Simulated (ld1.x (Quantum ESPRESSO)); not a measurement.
# What one change does to a pseudopotential (Th, TM)

ld1.x (Quantum ESPRESSO) 7.5 input, shortened:

```
&input
   title='Th', zed=90., rel=1, dft='PBE', iswitch=3,
   config='[Rn] 5f0 6d2 7s1 7p1'
 /
 &inputp
   pseudotype=2, tm=.true., lloc=-1, rcloc=2.55,
   nlcc=.false.
 /
4
6S  1  0   2.00   0.00  2.40  2.40  0.0
6P  2  1   6.00   0.00  2.45  2.45  0.0
6D  3  2   2.00   0.00  3.00  3.00  0.0
5F  4  3   0.00   0.00  1.75  1.75  0.0
 &test
   configts(1)='5f0 6s2 6p6 6d2 7s1 7p1'
 /
```

Occupied shells without a wave of their own: 7p, 7s. They enter only through the test configuration that unscreens the potential.

Change: wave 6p (bound): rc 2.45 bohr becomes 6p (bound): rc 2.70 bohr.

Cutoffs: the cutoffs (Ry, on a coarse ladder) from which the occupation-weighted sum of valence levels, in a spherical-Bessel basis at the reference potential, stays within 10 and 1 mRy of its value at 400 Ry; they do not see the model core or the augmentation charge, which bear on the density cutoff. Errors are all-electron minus pseudo energies relative to the spin-unpolarised reference configuration.

What does the change do?

The potential gets softer (30 Ry and 40 Ry → 25 Ry and 35 Ry); of the 7 tests that both files solve, the error grows in 7 and shrinks in 0 by more than 15 % and 0.3 meV (median size 37.8 → 75.6 meV); neither file shows a bound ghost. A larger radius leaves more room for a smooth pseudo-wave, so fewer plane waves are needed. More of the atom is replaced by a form fitted at one configuration, so other configurations suffer.

```csv
quantity,base,changed
"cutoff, loose",30 Ry,25 Ry
"cutoff, tight",40 Ry,35 Ry
loose cutoff by channel (10 mRy a level),"s 15 Ry, p 15 Ry, d 8 Ry","s 15 Ry, p 8 Ry, d 8 Ry"
bound ghosts,none,none
"error for 5f0 6s2 6p6 6d2 7s2 7p0, meV [ΔE -3.26 eV]",-24,-40
"error for 5f0 6s2 6p6 6d2 7s1 7p0, meV [ΔE 3.63 eV]",-25,-55
"error for 5f0 6s2 6p6 6d2 7s0 7p0, meV [ΔE 15.81 eV]",-38,-85
"error for 5f0 6s2 6p6 6d1 7s2 7p0, meV [ΔE 2.94 eV]",-40,-76
"error for 5f0 6s2 6p6 6d1 7s0 7p0, meV [ΔE 34.63 eV]",-56,-128
"error for 5f0 6s2 6p5 6d2 7s2 7p0, meV [ΔE 24.36 eV]",-43,-96
"error for 5f0 6s2 6p6 6d2 7s0 7p2, meV [ΔE 3.43 eV]",+27,+50
s: phases at 3.26 bohr within 0.05 rad from the reference energy up to (Ry; the scan ends near 5),2.2,2.2
p: phases at 3.26 bohr within 0.05 rad from the reference energy up to (Ry; the scan ends near 5),0.5,0.3
d: phases at 3.26 bohr within 0.05 rad from the reference energy up to (Ry; the scan ends near 5),1.7,1.7
f: phases at 3.26 bohr within 0.05 rad from the reference energy up to (Ry; the scan ends near 5),1.0,1.0
```

Base: The cutoffs count occupied waves only; the empty 5f level needs 80 Ry at the loose tolerance. Changed file: The cutoffs count occupied waves only; the empty 5f level needs 80 Ry at the loose tolerance.

Cost: two timed runs behind this took 2 s of wall time each, on one thread (processor not recorded).
